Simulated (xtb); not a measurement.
Cl4OW, charge -1, doublet, at a GFN2-xTB geometry (such geometries of metal compounds can be far from the true shape) (the multiplicity is a formal guess); GFN2-xTB with ALPB(water) run with xtb.

Starting point, a job that works:

Input for xtb:
```
$ xtb mol.xyz --gfn 2 --chrg -1 --uhf 1 --alpb water --json

# file mol.xyz
6

W      0.21562861    -0.06627311    -0.11796437
O      1.64082851    -0.50430608    -0.89765128
Cl     0.44570731    -0.51632244     2.16823986
Cl    -1.28055533     0.77291167    -1.71151791
Cl    -1.23781626    -1.89865845    -0.08016462
Cl     0.36189104     2.16787270     0.55935875
```

It converges to -25.28225 Eh.

Edit:
```diff
-$ xtb mol.xyz --gfn 2 --chrg -1 --uhf 1 --alpb water --json
+$ xtb mol.xyz --gfn 2 --uhf 1 --alpb water --json
+# file .CHRG
+0
+
```

**Question.** What happens when this is run?

**Answer.** A .CHRG file left from another job sets the charge, as no --chrg was typed. The run ends without an error, but with the wrong result: -24.93641 Eh against -25.28225 Eh for the correct input (217.0 kcal/mol). Signs: gap 2.24 eV in place of 1.88 eV; gradient norm 0.033 Eh/bohr in place of 0.005 Eh/bohr.

Edit:
```diff
-W      0.21562861    -0.06627311    -0.11796437
+Wx     0.21562861   -0.06627311   -0.11796437
```

**Question.** What does the program do after this edit?

**Answer.** The element symbol of atom 1 was typed as Wx. The program stops before any SCF cycle: `-1- Error: Cannot map symbol to atomic number`.

Edit:
```diff
-W      0.21562861    -0.06627311    -0.11796437
-O      1.64082851    -0.50430608    -0.89765128
-Cl     0.44570731    -0.51632244     2.16823986
-Cl    -1.28055533     0.77291167    -1.71151791
-Cl    -1.23781626    -1.89865845    -0.08016462
-Cl     0.36189104     2.16787270     0.55935875
+W     0.40747902   -0.12523803   -0.22292035
+O     3.10071650   -0.95300037   -1.69631507
+Cl    0.84226475   -0.97570800    4.09737951
+Cl   -2.41989886    1.46059137   -3.23430011
+Cl   -2.33913372   -3.58794447   -0.15148918
+Cl    0.68387495    4.09668568    1.05703484
```

**Question.** Predict the outcome of the edited job.

**Answer.** Coordinates in bohr were typed where the program reads ångström. The run doesn't converge: `-1- scf: Self consistent charge iterator did not converge`.

Edit:
```diff
-$ xtb mol.xyz --gfn 2 --chrg -1 --uhf 1 --alpb water --json
+$ xtb mol.xyz --gfn 3 --chrg -1 --uhf 1 --alpb water --json
```

**Question.** What does the program do after this edit?

**Answer.** --gfn 3 names no method. The program accepts it and gives the same energy as the correct input, -25.28225 Eh, so here the slip does no harm.
